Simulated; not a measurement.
Reaction (substitution at a C–Si bond): `C#C[Si](F)([AlH2])S` + `[OH][GeH2][SiH3]` → `C#C[O][GeH2][SiH3]` + `F[SiH]([AlH2])S`

Calculated with an electronic-structure code (gas phase, PBE0-D4/def2-TZVP geometries, no zero-point term in ΔE). CBS: MP2 limit from def2 TZ/QZ plus the TZ coupled-cluster correction, frozen cores. DFT in def2-TZVPP. For Ge outer-core shells are correlated without core-valence functions, which leaves a few kJ/mol of doubt a bond. Scalar relativity is left out up to krypton. Each species was taken in one conformer, which may not be the lowest. Close contacts that the SMILES don't draw, and that count in the energies: S···Al 2.53 Å in `F[SiH]([AlH2])S`.

| level | ΔE (eV) |
| --- | --- |
| ωB97X-V | 1.04 |
| r2SCAN0 | 1.00 |
| CCSD(T)/def2-TZVPP | 1.17 |
| CCSD/CBS(def2) | 1.25 |

**Question.** What does CCSD(T)/CBS give? (Estimate.)

**Answer.** The calculation gave: +1.21 eV. The listed levels differ from it by -0.17, -0.21, -0.04, 0.04 eV.

Largest T1 diagnostic among the species: 0.013.

From BLYP to BHLYP (50 % exact exchange), in def2-TZVPP and without D4, ΔE moves by +0.10 eV. Leaving LDA and LC-ωPBE aside and taking each functional with its dispersion term where it has one, the values, not all of them listed here, spread over 0.27 eV, from PBE-D4 to B2PLYP. LDA lies −0.24 eV from PBE without D4.

CCSD(T)/CBS has its own doubt, a few kJ/mol and more with outer-core shells, so smaller differences from it don't rank the levels.

Wall times of runs on species here (8 to 11 atoms): PBE-D4/def2-TZVPP single point (4 runs), 1.7 to 3.2 s each; PBE0-D4/def2-TZVPP single point (4 runs), 1.8 to 4.6 s each; PBE0-D4/def2-TZVP relaxation (4 runs), 18 to 61 s each; PBE0-D4/def2-TZVP vibrational analysis (4 runs), 64 s to 4 min each. They ran on 2 to 4 threads of various Arm Neoverse and Intel Xeon processors (where recorded). Some hosts were shared, so the times are rough. The program was a development build.
